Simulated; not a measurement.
Reactions of C4H10Cd (`C[CH2][Cd][CH2]C`).

Gas-phase electronic energies from the program, PBE0-D4/def2-TZVP geometries. CBS: MP2 limit from def2 TZ/QZ plus the TZ coupled-cluster correction, frozen cores. This one scheme is used for every species, atoms too. DFT in def2-TZVPP. Open shells (•) are unrestricted, without spin–orbit coupling. Spin–orbit coupling would lower the free atoms: a little for C. Elements past krypton have def2 core potentials. For Cd, Ge, Sn outer-core shells are correlated without core-valence functions, so the limit isn't a true one: a few kJ/mol of doubt a bond, and 10 to 20 or more in all where bonds break to atoms. Scalar relativity is left out up to krypton. Each species was taken in one conformer, which may not be the lowest.

```csv
reaction,ωB97M-V (kcal/mol),B2PLYP (kcal/mol),PBE0-D4 (kcal/mol),MP2/CBS(def2) (kcal/mol)
`C[CH2][Cd][CH2]C` + NH₃ → `C[CH2][Cd][NH2]` + ethane,-7.5,-8.3,-6.9,-7.0
`C[CH2][Cd][CH2]C` → `[CH3][Cd][CH](C)C`,-2.9,-2.4,-2.6,-3.3
`C[CH2][Cd][CH2]C` + CH₄ → `C[CH2][Cd][CH3]` + ethane,-2.9,-2.8,-2.6,-2.2
`C[CH2][Cd][CH2]C` + H₂ → `C[CH2][Cd][CH3]` + CH₄,-21.5,-22.2,-21.1,-20.1
`C[CH2][Cd][CH2]C` + H₂O → `C[CH2][Cd][OH]` + ethane,-13.7,-15.2,-12.8,-12.4
`C[CH2][Cd][CH2]C` + `CC(C)CS` → `C[CH2][Cd][CH3]` + `CCC(C)CS`,-4.5,-3.6,-4.0,-4.3
`C[CH2][Cd][CH2]C` + `[SiH3][NH][SnH3]` → `C[SiH2][NH][SnH3]` + `C[CH2][Cd][CH3]`,-16.4,-15.1,-15.8,-16.4
`C[CH2][Cd][CH2]C` + `FC1N[SiH2]1` → `CN1[SiH2]C1F` + `C[CH2][Cd][CH3]`,0.4,0.1,0.2,0.9
`C[CH2][Cd][CH2]C` → 4 C• + Cd (atom) + 10 H•,1275.1,1256.9,1277.9,1278.9
`C[CH2][Cd][CH2]C` + `[OH][GeH]` → `C[CH2][Cd][OH]` + `C[CH2][GeH]`,12.5,12.8,12.0,11.9
```

Problem. Give the CCSD(T)/CBS values in the same order. (Estimate.)

Solution. The program gave: -7.4, -2.9, -2.5, -20.8, -13.2, -4.2, -15.8, 0.9, 1270.1, 10.9 kcal/mol.

Largest T1 diagnostic: 0.016, for `[OH][GeH]`.

Wall times of runs on species here (2 to 18 atoms): PBE0-D4/def2-TZVPP single point (18 runs), 0.05 to 17 s each on 2 to 4 threads, plus one NVIDIA H100 GPU for 4 of the runs; PBE0-D4/def2-TZVP vibrational analysis (14 runs), 0.15 s to 3.2 min each on 2 to 4 threads, plus one NVIDIA H100 GPU for 2 of the runs. They ran on various AMD EPYC, Arm Neoverse and Intel Xeon processors (where recorded). Some hosts and some GPUs were shared with other jobs. The program was a development build.
